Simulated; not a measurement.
Values are calculated unless marked as measured or tabulated.
Dispersion coefficients C6 (hartree bohr^6) between ground-configuration atoms and ions, from the Casimir-Polder integral (3/pi) of alpha_A(iw) alpha_B(iw). Code: a radial shooting solver on a logarithmic mesh with Libxc functionals. Model: non-relativistic Kohn-Sham, LDA (Slater exchange, VWN5 correlation), spin-polarised, spherical densities, point nucleus; open shells are filled with parallel spins first (spin-orbit coupling, left out, can overturn this in heavy ions). Response by self-consistent Sternheimer equations with the Hartree and adiabatic LDA kernel. For heavy and open-shell atoms this level of theory can miss by tens of per cent.

C6,Bi,Hs2+,N,Bi2+
Bi,689.6,,,
Hs2+,398.9,236.6,,
N,134.2,80.23,27.98,
Bi2+,310.2,185.6,64.02,147.4

Static polarisabilities (bohr^3): Bi ([Hg] 6p3) 55.25, Hs2+ ([Rn] 5f14 6d5 7s1) 30.20, N ([He] 2s2 2p3) 8.185, Bi2+ ([Hg] 6p1) 19.77. The combination rule 2 Ca Cb / ((alpha_b/alpha_a) Ca + (alpha_a/alpha_b) Cb) gives 132.6 for Bi-N, against 134.2 from the integral.

Time and hardware: 4 timed runs behind this took 0.27 to 6 s of wall time each, on one thread (processor not recorded).
